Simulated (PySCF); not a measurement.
Mean polarisability (bohr³) of eight silicon and germanium compounds: PBE beside CAM-B3LYP, computed with PySCF for isolated molecules in the bases named; differences from unrounded values. The eight are the first of their class met in an unordered collection, after screening for sound electronic states; none was chosen by its value. Each molecule has one DFT geometry for both levels.

```tsv
molecule	basis	CAM-B3LYP
OSi, SMILES O=[Si] (connectivity only; charge and spin as stated), neutral, multiplicity 1	def2-TZVPD	29.4
CH4ClFOSi, SMILES O([SiH](F)Cl)C	def2-TZVP	49.6
C2H7NOSi2, SMILES O[SiH2]C1=NC[SiH2]1	def2-TZVP	82.3
CH7ClOSi2, SMILES O(C[SiH3])[SiH2]Cl	def2-TZVP	77.5
F₂H₄O₃Si₂, SMILES O[Si](O)(O)[SiH](F)F	def2-TZVP	55.6
CH₈N₂OSi, SMILES CN[Si@@H](N)O	def2-TZVP	55.3
CH₄F₂OSi, SMILES F[Si](O)(C)F	def2-TZVP	36.8
C3H6N2Si, SMILES [SiH2]1N=CN=C1C	def2-TZVP	70.1
```

### Question
Estimate the PBE values and say how PBE differs from CAM-B3LYP over the set. (Estimate from the structure and the level; the computed values follow.)

### Answer

```csv
molecule,PBE,difference
"OSi, SMILES O=[Si] (connectivity only; charge and spin as stated), neutral, multiplicity 1",30.8,1.4
"CH4ClFOSi, SMILES O([SiH](F)Cl)C",52.3,2.7
"C2H7NOSi2, SMILES O[SiH2]C1=NC[SiH2]1",88.0,5.7
"CH7ClOSi2, SMILES O(C[SiH3])[SiH2]Cl",82.1,4.5
"F₂H₄O₃Si₂, SMILES O[Si](O)(O)[SiH](F)F",60.1,4.5
"CH₈N₂OSi, SMILES CN[Si@@H](N)O",58.9,3.6
"CH₄F₂OSi, SMILES F[Si](O)(C)F",39.0,2.1
"C3H6N2Si, SMILES [SiH2]1N=CN=C1C",74.5,4.4
```
PBE lies below CAM-B3LYP in 0 and above it in 8 of the eight; the mean signed difference is 3.6 and the largest 5.7 bohr³.
